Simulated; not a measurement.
Geometry (Å), basis def2-TZVPD:
```xyz
3

Re     0.06611    -0.07640     0.06696
O      0.91796     0.58470    -1.26760
O     -1.53775     0.13152     0.63982
```

Output of a run of the program:

```
Functional definition: PBE0
integrals: 0.04 GiB planned
790 factors; their error is unknown
mean field: 0.49 GiB planned
mean field evaluation 1: about -6194.3031 eV, gradient 6.7e1 eV
mean field evaluation 2: about -6036.3604 eV, gradient 2.0e2 eV
mean field evaluation 4: about -6209.5740 eV, gradient 6.5e0 eV
mean field evaluation 8: about -6209.7533 eV, gradient 1.6e-1 eV
mean field evaluation 16: about -6209.7899 eV, gradient 5.4e-4 eV
mean field evaluation 32: about -6209.2575 eV, gradient 4.9e0 eV
mean field -6209.78993781 eV, -228.2055710678 hartree, gradient 1.7e-5 eV, S^2 6.017244; 2 other end points of the search recorded, 0 dependent functions left out
reference -6209.78997455 eV, -228.2055724178 hartree; 17, 13 occupied and 106, 110 virtual orbitals, 790 factors
Total energy: -6209.78997455 eV, -228.2055724178 hartree
```

Question: Write an input that produces this run.

Answer: This is not unique; one that fits is 
Input:
```yaml
crystal:
  periodic: [false, false, false]
  atoms:
    - {symbol: Re, position_ang: [0.06611027, -0.07639622, 0.06696306]}
    - {symbol: O, position_ang: [0.91796332, 0.58469534, -1.26759985]}
    - {symbol: O, position_ang: [-1.53774712, 0.13151920, 0.63982120]}
basis:
  gaussian:
    orbitals: def2-TZVPD
hamiltonian:
  xc: {name: PBE0}
total_charge: 1
magnetization: {spin_polarized: true, initial_magnetization: 4}
```

This state (charge 1, quintet) is run at the relaxed geometry of the species with charge 0 and multiplicity 4.
